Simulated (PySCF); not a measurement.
C2H5S (SMILES [CH2]CS), doublet, at a GFN2-xTB geometry, atoms displaced at random by about 0.05 Å a coordinate; PBE/6-31G in PySCF.

The PySCF input:
```python
from pyscf import gto, scf, dft
from pyscf.geomopt import geometric_solver

mol = gto.Mole()
mol.atom = '''
    C     1.565006    0.712621   -0.002203
    C     0.184570    0.866840    0.069013
    S    -0.838624   -0.854993    0.070915
    H    -1.992764   -0.136290   -0.062444
    H    -0.147715    1.399434    0.952650
    H    -0.169478    1.448984   -0.912537
    H     2.169507    0.474728    0.802429
    H     2.131490    0.487062   -0.903439
'''
mol.basis = '6-31g'
mol.charge = 0
mol.spin = 1
mol.verbose = 3
mol.build()

def method(m):
    mf = dft.UKS(m)
    mf.xc = 'pbe'
    return mf

conv, mol_eq = geometric_solver.kernel(method(mol), maxsteps=100, trust=0.02, tmax=0.3)
print('optimisation converged:', conv)
print(mol_eq.tostring(format='xyz'))
mf = method(mol_eq)
mf.kernel()
```

**Question.** What does PySCF print? Leave out banner, timings and long lists.

**Answer.** 
```
Custom engine selected.
Bonds will be generated from interatomic distances less than 1.20 times sum of covalent radii
24 internal coordinates being used (instead of 24 Cartesians)
Internal coordinate system (atoms numbered from 1):
Distance 1-2
Distance 1-7
Distance 1-8
Distance 2-3
Distance 2-5
Distance 2-6
Distance 3-4
Angle 2-1-8
Angle 7-1-8
Angle 1-2-3
Angle 1-2-5
Angle 1-2-6
Angle 3-2-5
Angle 3-2-6
Angle 5-2-6
Angle 2-3-4
Out-of-Plane 1-2-7-8
Dihedral 7-1-2-3
Dihedral 7-1-2-5
Dihedral 7-1-2-6
Dihedral 8-1-2-3
Dihedral 8-1-2-5
Dihedral 8-1-2-6
Dihedral 1-2-3-4
Dihedral 5-2-3-4
Dihedral 6-2-3-4
Translation-X 1-8
Translation-Y 1-8
Translation-Z 1-8
Rotation-A 1-8
Rotation-B 1-8
Rotation-C 1-8
<class 'geometric.internal.Distance'> : 7
<class 'geometric.internal.Angle'> : 9
<class 'geometric.internal.OutOfPlane'> : 1
<class 'geometric.internal.Dihedral'> : 9
<class 'geometric.internal.TranslationX'> : 1
<class 'geometric.internal.TranslationY'> : 1
<class 'geometric.internal.TranslationZ'> : 1
<class 'geometric.internal.RotationA'> : 1
<class 'geometric.internal.RotationB'> : 1
<class 'geometric.internal.RotationC'> : 1
> ===== Optimization Info: ====
> Job type: Energy minimization
> Maximum number of optimization cycles: 100
> Initial / maximum trust radius (Angstrom): 0.020 / 0.300
> Convergence Criteria:
> Will converge when all 5 criteria are reached:
>  |Delta-E| < 1.00e-06
>  RMS-Grad  < 3.00e-04
>  Max-Grad  < 4.50e-04
>  RMS-Disp  < 1.20e-03
>  Max-Disp  < 1.80e-03
> === End Optimization Info ===

Geometry optimization cycle 1
Cartesian coordinates (Angstrom)
 Atom        New coordinates             dX        dY        dZ
   C   1.565006   0.712621  -0.002203    0.000000 -0.000000  0.000000
   C   0.184570   0.866840   0.069013    0.000000  0.000000  0.000000
   S  -0.838624  -0.854993   0.070915    0.000000  0.000000  0.000000
   H  -1.992764  -0.136290  -0.062444    0.000000  0.000000  0.000000
   H  -0.147715   1.399434   0.952650    0.000000  0.000000  0.000000
   H  -0.169478   1.448984  -0.912537    0.000000  0.000000  0.000000
   H   2.169507   0.474728   0.802429    0.000000  0.000000  0.000000
   H   2.131490   0.487062  -0.903439   -0.000000 -0.000000  0.000000

WARN: Mole.unit (angstrom) is changed to Bohr

converged SCF energy = -476.976759608307  <S^2> = 0.75413979  2S+1 = 2.0041355
--------------- UKS_Scanner gradients ---------------
         x                y                z
0 C    -0.0378304725     0.0111634660     0.0306935896
1 C     0.0438054784    -0.0336088783     0.0484412540
2 S    -0.0080123305     0.0013541378    -0.0003580118
3 H     0.0131523115    -0.0011793583     0.0011656203
4 H     0.0064967908    -0.0025215079    -0.0093287699
5 H    -0.0041045315     0.0230205613    -0.0363839529
6 H    -0.0211734484     0.0054696617    -0.0476885124
7 H     0.0076806749    -0.0037031691     0.0134584686
----------------------------------------------
cycle 1: E = -476.976759608  dE = -476.977  norm(grad) = 0.114661
Step    0 : Gradient = 4.054e-02/7.345e-02 (rms/max) Energy = -476.9767596083
[...]
Geometry optimization cycle 2
Cartesian coordinates (Angstrom)
 Atom        New coordinates             dX        dY        dZ
   C   1.585967   0.713586  -0.012141    0.020961  0.000965 -0.009938
   C   0.180648   0.876839   0.061100   -0.003922  0.009999 -0.007913
   S  -0.841796  -0.847721   0.066097   -0.003172  0.007272 -0.004818
   H  -2.017923  -0.150021  -0.063062   -0.025159 -0.013731 -0.000618
   H  -0.154402   1.410164   0.950633   -0.006687  0.010730 -0.002017
   H  -0.180734   1.442248  -0.895456   -0.011256 -0.006736  0.017081
   H   2.184505   0.468751   0.828312    0.014998 -0.005977  0.025883
   H   2.145632   0.484573  -0.921097    0.014142 -0.002489 -0.017658
converged SCF energy = -476.98414658552  <S^2> = 0.75410977  2S+1 = 2.0041056
--------------- UKS_Scanner gradients ---------------
         x                y                z
0 C    -0.0279488000     0.0126473590     0.0134194006
1 C     0.0269428767    -0.0264847735     0.0387896113
2 S    -0.0070077834    -0.0005224326    -0.0002969030
3 H     0.0096251217    -0.0003257338     0.0007974347
4 H     0.0034004244    -0.0006079859    -0.0063296513
5 H    -0.0036803638     0.0181020541    -0.0280804461
6 H    -0.0091548453     0.0010564852    -0.0277667362
7 H     0.0078385624    -0.0038709025     0.0094673422
----------------------------------------------
cycle 2: E = -476.984146586  dE = -0.00738698  norm(grad) = 0.0799984
Step    1 : Displace = 2.151e-02/3.051e-02 (rms/max) Trust = 2.000e-02 (=) Grad = 2.828e-02/5.415e-02 (rms/max) E (change) = -476.9841465855 (-7.387e-03) Quality = 1.000
[...]
Geometry optimization cycle 3
Cartesian coordinates (Angstrom)
 Atom        New coordinates             dX        dY        dZ
   C   1.608652   0.711076  -0.018563    0.022684 -0.002510 -0.006422
   C   0.179369   0.896204   0.048601   -0.001279  0.019366 -0.012499
   S  -0.833892  -0.831616   0.057452    0.007904  0.016105 -0.008645
   H  -2.047346  -0.176824  -0.067489   -0.029423 -0.026803 -0.004427
   H  -0.155144   1.429076   0.946387   -0.000742  0.018913 -0.004246
   H  -0.187676   1.433122  -0.866889   -0.006942 -0.009126  0.028567
   H   2.193770   0.460899   0.858243    0.009265 -0.007853  0.029930
   H   2.143849   0.476615  -0.943364   -0.001784 -0.007958 -0.022267
converged SCF energy = -476.98986061402  <S^2> = 0.75403163  2S+1 = 2.0040276
--------------- UKS_Scanner gradients ---------------
         x                y                z
0 C    -0.0152194580     0.0119458551     0.0015744722
1 C     0.0099116258    -0.0143032118     0.0176674034
2 S    -0.0042056351    -0.0014495145    -0.0003034801
3 H     0.0046389052     0.0005141555     0.0003375478
4 H     0.0007186338     0.0012204115    -0.0032971896
5 H    -0.0003139485     0.0074878174    -0.0102081086
6 H    -0.0011935188    -0.0019514627    -0.0108530785
7 H     0.0056815901    -0.0034675280     0.0050816773
[...]
Step    2 : Displace = 2.744e-02/4.008e-02 (rms/max) Trust = 2.828e-02 (+) Grad = 1.323e-02/2.480e-02 (rms/max) E (change) = -476.9898606140 (-5.714e-03) Quality = 1.004
converged SCF energy = -476.991968770436  <S^2> = 0.75397742  2S+1 = 2.0039735
Step    3 : Displace = 3.065e-02/4.579e-02 (rms/max) Trust = 4.000e-02 (+) Grad = 3.404e-03/6.589e-03 (rms/max) E (change) = -476.9919687704 (-2.108e-03) Quality = 1.082
converged SCF energy = -476.992137101808  <S^2> = 0.75400239  2S+1 = 2.0039984
Step    4 : Displace = 1.368e-02/2.498e-02 (rms/max) Trust = 5.657e-02 (+) Grad = 1.548e-03/3.302e-03 (rms/max) E (change) = -476.9921371018 (-1.683e-04) Quality = 0.977
converged SCF energy = -476.992192743218  <S^2> = 0.75403624  2S+1 = 2.0040322
Step    5 : Displace = 1.218e-02/2.318e-02 (rms/max) Trust = 8.000e-02 (+) Grad = 1.038e-03/1.853e-03 (rms/max) E (change) = -476.9921927432 (-5.564e-05) Quality = 0.630
converged SCF energy = -476.992216217268  <S^2> = 0.75403986  2S+1 = 2.0040358
Step    6 : Displace = 4.084e-03/6.319e-03 (rms/max) Trust = 8.000e-02 (=) Grad = 3.496e-04/6.975e-04 (rms/max) E (change) = -476.9922162173 (-2.347e-05) Quality = 1.105
converged SCF energy = -476.992218819727  <S^2> = 0.75404849  2S+1 = 2.0040444
Step    7 : Displace = 2.225e-03/3.643e-03 (rms/max) Trust = 1.131e-01 (+) Grad = 1.470e-04/2.584e-04 (rms/max) E (change) = -476.9922188197 (-2.602e-06) Quality = 1.365
converged SCF energy = -476.992220269348  <S^2> = 0.75406181  2S+1 = 2.0040577
Step    8 : Displace = 2.583e-03/5.113e-03 (rms/max) Trust = 1.600e-01 (+) Grad = 8.846e-05/1.378e-04 (rms/max) E (change) = -476.9922202693 (-1.450e-06) Quality = 1.239
converged SCF energy = -476.992220920651  <S^2> = 0.75407011  2S+1 = 2.004066
[...]
3 H     0.0000086776     0.0000032265    -0.0000036155
4 H     0.0000135232     0.0000184089     0.0000066076
5 H    -0.0000169349    -0.0000218507    -0.0000065173
6 H     0.0000266546    -0.0000112749     0.0000132299
7 H     0.0000655699     0.0000601523     0.0000162241
----------------------------------------------
cycle 10: E = -476.992220921  dE = -6.51303e-07  norm(grad) = 0.000246195
Step    9 : Displace = 1.769e-03/3.496e-03 (rms/max) Trust = 2.263e-01 (+) Grad = 8.704e-05/1.827e-04 (rms/max) E (change) = -476.9922209207 (-6.513e-07) Quality = 1.398
[...]
Geometry optimization cycle 11
Cartesian coordinates (Angstrom)
 Atom        New coordinates             dX        dY        dZ
   C   1.621933   0.656300  -0.016613   -0.000318 -0.000197  0.000023
   C   0.186507   0.926353   0.031414   -0.000190  0.000566  0.000182
   S  -0.827163  -0.802787   0.036950   -0.001127  0.000521 -0.002001
   H  -2.089065  -0.216023  -0.062013   -0.000936  0.001339  0.000053
   H  -0.133786   1.434453   0.952195   -0.000339 -0.000418  0.000654
   H  -0.188333   1.449912  -0.860457   -0.000164  0.001228  0.000545
   H   2.191018   0.489896   0.901484    0.000554  0.002585  0.000059
   H   2.121644   0.465663  -0.969560   -0.001728 -0.003892  0.000010
converged SCF energy = -476.992221431597  <S^2> = 0.75407561  2S+1 = 2.0040715
--------------- UKS_Scanner gradients ---------------
         x                y                z
0 C    -0.0001064460    -0.0000206007    -0.0000349043
1 C     0.0001095423     0.0000264645    -0.0000533266
2 S    -0.0000356203    -0.0000368547     0.0000064999
3 H     0.0000015707     0.0000070024     0.0000037086
4 H    -0.0000081812     0.0000007068     0.0000230208
5 H    -0.0000274494    -0.0000214756    -0.0000029978
6 H     0.0000574673    -0.0000027398     0.0000572344
7 H     0.0000239035     0.0000408934     0.0000027985
----------------------------------------------
cycle 11: E = -476.992221432  dE = -5.10946e-07  norm(grad) = 0.000204719
Step   10 : Displace = 1.936e-03/3.452e-03 (rms/max) Trust = 3.000e-01 (+) Grad = 7.238e-05/1.247e-04 (rms/max) E (change) = -476.9922214316 (-5.109e-07) Quality = 1.311
[...]
Geometry optimization cycle 12
Cartesian coordinates (Angstrom)
 Atom        New coordinates             dX        dY        dZ
   C   1.621558   0.656290  -0.016649   -0.000375 -0.000010 -0.000036
   C   0.186192   0.927016   0.031646   -0.000316  0.000662  0.000232
   S  -0.827641  -0.802083   0.035936   -0.000478  0.000704 -0.001015
   H  -2.089616  -0.215343  -0.062320   -0.000552  0.000679 -0.000306
   H  -0.134013   1.434735   0.952622   -0.000227  0.000282  0.000427
   H  -0.188428   1.451061  -0.860041   -0.000095  0.001149  0.000417
   H   2.190946   0.490845   0.901382   -0.000072  0.000949 -0.000102
   H   2.120120   0.462795  -0.969627   -0.001524 -0.002868 -0.000067
converged SCF energy = -476.992221643494  <S^2> = 0.75407493  2S+1 = 2.0040708
--------------- UKS_Scanner gradients ---------------
         x                y                z
0 C    -0.0000256486    -0.0000114007    -0.0000134714
1 C     0.0000759454     0.0000688691    -0.0000404377
2 S    -0.0000303017    -0.0000527788    -0.0000029284
3 H    -0.0000006281     0.0000036783     0.0000083259
4 H    -0.0000174529    -0.0000108144     0.0000141836
5 H    -0.0000164964    -0.0000194914    -0.0000008100
6 H     0.0000341480    -0.0000017789     0.0000411662
7 H    -0.0000047276     0.0000171542    -0.0000039320
----------------------------------------------
cycle 12: E = -476.992221643  dE = -2.11897e-07  norm(grad) = 0.000146227
Step   11 : Displace = 1.218e-03/2.569e-03 (rms/max) Trust = 3.000e-01 (=) Grad = 5.170e-05/1.102e-04 (rms/max) E (change) = -476.9922216435 (-2.119e-07) Quality = 1.256
[...]
Geometry optimization cycle 13
Cartesian coordinates (Angstrom)
 Atom        New coordinates             dX        dY        dZ
   C   1.621143   0.656230  -0.016735   -0.000415 -0.000060 -0.000086
   C   0.185813   0.927486   0.031847   -0.000379  0.000471  0.000201
   S  -0.828013  -0.801344   0.035676   -0.000372  0.000739 -0.000260
   H  -2.090053  -0.214803  -0.062860   -0.000436  0.000540 -0.000540
   H  -0.134064   1.435271   0.952868   -0.000051  0.000536  0.000246
   H  -0.188555   1.451885  -0.859749   -0.000127  0.000824  0.000292
   H   2.190609   0.490922   0.901201   -0.000337  0.000077 -0.000181
   H   2.119043   0.461060  -0.969726   -0.001077 -0.001734 -0.000099
converged SCF energy = -476.992221715993  <S^2> = 0.75407135  2S+1 = 2.0040672
--------------- UKS_Scanner gradients ---------------
         x                y                z
0 C     0.0000110410     0.0000036477     0.0000069291
1 C     0.0000337478     0.0000641421    -0.0000097977
2 S    -0.0000131499    -0.0000397144    -0.0000090803
3 H     0.0000018645    -0.0000018693     0.0000105555
4 H    -0.0000133228    -0.0000133499     0.0000001690
5 H    -0.0000005750    -0.0000155724    -0.0000002847
6 H     0.0000050910    -0.0000032783     0.0000105177
7 H    -0.0000098476    -0.0000005542    -0.0000068930
----------------------------------------------
cycle 13: E = -476.992221716  dE = -7.24986e-08  norm(grad) = 9.151e-05
Step   12 : Displace = 6.961e-04/1.457e-03 (rms/max) Trust = 3.000e-01 (=) Grad = 3.235e-05/7.314e-05 (rms/max) E (change) = -476.9922217160 (-7.250e-08) Quality = 0.957
[...]
Converged! =D

optimisation converged: True
8
XYZ from PySCF
C           1.62114328        0.65623002       -0.01673532
C           0.18581298        0.92748617        0.03184658
S          -0.82801340       -0.80134395        0.03567620
H          -2.09005257       -0.21480349       -0.06285978
H          -0.13406376        1.43527057        0.95286791
H          -0.18855512        1.45188529       -0.85974877
H           2.19060939        0.49092211        0.90120073
H           2.11904274        0.46106021       -0.96972553

converged SCF energy = -476.992221716256  <S^2> = 0.75407114  2S+1 = 2.004067
```
